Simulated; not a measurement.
## Relaxing a trial structure of C2H3BZn

The starting geometry of this gas-phase singlet was optimised with GFN2-xTB.

```xyz
7

C    -1.1849    0.8464   -2.4091
C    -0.7069    1.6951   -3.1675
B    -1.7626   -0.1154   -1.4509
Zn   -0.5211    3.7428   -2.3046
H    -2.9240   -0.2806   -1.4267
H    -1.0497   -0.7443   -0.7643
H    -0.3073    1.9228   -4.1288
```

Task: Predict what it relaxes into with B3LYP-D3(BJ)/def2-SVP.

Result: It falls apart into C2H3B + Zn. Contacts that open: C2–Zn4 (2.23 → 3.28 Å).

The energy falls by 0.26 eV over 17 steps:

| step | E − E(last) (eV) |
| --- | --- |
| 1 | 0.261 |
| 3 | 0.163 |
| 5 | 0.060 |
| 6 | 0.047 |
| 8 | 0.005 |
| 10 | 0.002 |
| 12 | 0.000 |
| 13 | 0.000 |
| 15 | 0.000 |
| 17 | 0.000 |

Final geometry (Å):

```yaml
atoms:
  - { symbol: C, position_ang: [-1.1923, 0.6657, -2.5150] }
  - { symbol: C, position_ang: [-0.7082, 1.3691, -3.3906] }
  - { symbol: B, position_ang: [-1.7885, -0.2025, -1.4381] }
  - { symbol: Zn, position_ang: [-0.4305, 4.3767, -2.1133] }
  - { symbol: H, position_ang: [-2.9847, -0.3165, -1.3485] }
  - { symbol: H, position_ang: [-1.0698, -0.7838, -0.6651] }
  - { symbol: H, position_ang: [-0.2823, 1.9581, -4.1814] }
```

No frequencies were run, so the end isn't proven a minimum. Run with an electronic-structure code, 46 s on 2 threads of Arm Neoverse N1, with other jobs on the host.
